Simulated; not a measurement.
Reactions of CH4OS, SMILES `OCS`.

Program: an electronic-structure code. Geometries: PBE0-D4/def2-TZVP. ΔE: electronic, gas phase. CCSD(T)/CBS adds triple-zeta CCSD(T) − MP2 to the extrapolated MP2 energy (def2 sets, frozen cores). This one scheme is used for every species. DFT in def2-TZVPP. B3LYP here is the variant with VWN-RPA as its local correlation; programs differ in this. For Se outer-core shells are correlated without core-valence functions, which leaves a few kJ/mol of doubt a bond. Scalar relativity is left out up to krypton. Each species was taken in one conformer, which may not be the lowest.

| reaction | CCSD(T)/CBS(def2) (kcal/mol) |
| --- | --- |
| `OCS` + H₂Se → `OC[SeH]` + H₂S | -2.7 |
| `OCS` + `CCN` → `CCNCS` + H₂O | ? |
| `OCS` + `BS` → `BSCS` + H₂O | -11.6 |
| `OCS` + CH₃NH₂ → `CNCO` + H₂S | -3.7 |

Task: Fill in the missing values. (Estimate.)

Result: the program gave: `OCS` + `CCN` → `CCNCS` + H₂O: -8.4 kcal/mol.

Largest T1 diagnostic: 0.015, for `BS`.

Wall times of runs on species here: PBE0-D4/def2-TZVP vibrational analysis (10 runs), 0.8 s to 2.4 min each. They ran on 2 threads of various AMD EPYC, Arm Neoverse and Intel Xeon processors (where recorded). Some shared hosts; development build.
